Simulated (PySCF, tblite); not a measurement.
Isomers of C5H6SSi, one GFN2-xTB conformer each. Single-point energies are computed at PBE0/pcSseg-1 (PySCF, gas phase, no added dispersion term), electronic only.

```csv
SMILES,GFN2-xTB relative energy (kJ/mol)
C#CC1=C[SiH2]CS1,96.9
C#CC#CCS[SiH3],110.5
C#CCC1=CS[SiH2]1,74.7
C#CC#C[SiH2]SC,131.8
C#C[SiH](C#C)SC,193.4
C#CC(C#C)S[SiH3],145.6
CC#CC1=C[SiH2]S1,30.7
C#CC1=CC[SiH2]S1,0.0
```

Conformers: `[CH:1]#[C:2][C:3]#[C:4][CH2:5][S:6][SiH3:7]` with C4–C5–S6–Si7 -61°; `[CH:1]#[C:2][CH2:3][C:4]1=[CH:5][S:6][SiH2:7]1` with C2–C3–C4–C5 -121°; `[CH:1]#[C:2][C:3]#[C:4][SiH2:5][S:6][CH3:7]` with C4–Si5–S6–C7 58°; `[CH:1]#[C:2][SiH:3]([C:4]#[CH:5])[S:6][CH3:7]` with C2–Si3–S6–C7 -58°; `[CH:1]#[C:2][CH:3]([C:4]#[CH:5])[S:6][SiH3:7]` with C2–C3–S6–Si7 61°.

What does PBE0/pcSseg-1 give for the same structures?

```tsv
SMILES	PBE0/pcSseg-1 E (Eh)	PBE0/pcSseg-1 (kJ/mol)	GFN2-xTB (kJ/mol)	point group
C#CC1=CC[SiH2]S1	-881.21460	0.0	0.0	Cs
CC#CC1=C[SiH2]S1	-881.19920	40.4	30.7	near Cs
C#CC1=C[SiH2]CS1	-881.19103	61.9	96.9	Cs
C#CCC1=CS[SiH2]1	-881.18161	86.6	74.7	C1
C#C[SiH](C#C)SC	-881.17457	105.1	193.4	Cs
C#CC#C[SiH2]SC	-881.17140	113.4	131.8	C1
C#CC#CCS[SiH3]	-881.14863	173.2	110.5	C1
C#CC(C#C)S[SiH3]	-881.12593	232.8	145.6	near Cs
```

Both levels put the same isomer lowest; measured from each level's own lowest isomer, the values differ by up to 88.3 kJ/mol (C#C[SiH](C#C)SC: 193.4 against 105.1). As drawn, the lowest has an Si–C bond and a C=C bond outside aromatic rings, which the highest lacks. Neighbours about 10 kJ/mol apart or less (C#C[SiH](C#C)SC and C#CC#C[SiH2]SC) can change places with a better method, another conformer or zero-point energy.

Which frontier levels, dipoles and rotational constants go with these structures?

```
          SMILES  HOMO (eV, PBE0/pcSseg-1)  LUMO (eV)  dipole (D)       A, B, C (MHz)
C#CC1=CC[SiH2]S1                     -6.32      -0.84        2.38    4016, 1309, 1005
CC#CC1=C[SiH2]S1                     -6.19      -1.25        1.82  5754, 852.5, 752.8
C#CC1=C[SiH2]CS1                     -6.32      -1.31        1.13   3617, 1334, 991.6
C#CCC1=CS[SiH2]1                     -6.24      -0.60        1.77   4067, 1058, 936.9
 C#C[SiH](C#C)SC                     -6.93      -0.88        2.11    1718, 1604, 1086
  C#CC#C[SiH2]SC                     -6.94      -1.52        1.88  3687, 753.7, 660.9
  C#CC#CCS[SiH3]                     -7.08      -1.07        1.33  3360, 826.3, 703.1
C#CC(C#C)S[SiH3]                     -7.11      -0.64        1.51    1978, 1523, 1214
```

What happens when harmonic zero-point energies from GFN2-xTB frequencies are added?

```tsv
SMILES	ZPE (kJ/mol)	electronic (kJ/mol)	with ZPE (kJ/mol)
C#CC1=CC[SiH2]S1	224.2	0.0	0.0
CC#CC1=C[SiH2]S1	223.1	40.4	39.4
C#CC1=C[SiH2]CS1	221.6	61.9	59.3
C#CCC1=CS[SiH2]1	223.0	86.6	85.5
C#C[SiH](C#C)SC	220.8	105.1	101.7
C#CC#C[SiH2]SC	217.0	113.4	106.3
C#CC#CCS[SiH3]	211.4	173.2	160.5
C#CC(C#C)S[SiH3]	209.7	232.8	218.3
```

The zero-point energies span 14.5 kJ/mol. The order is unchanged.

Wall-clock times with 13 atoms in the input: PBE0/pcSseg-1 NMR shielding in PySCF (8 runs), 19 to 42 s each. They ran on one thread of Arm Neoverse N1 or Arm Neoverse V2. Each time covers all that its run computed. The hosts were shared with other jobs.
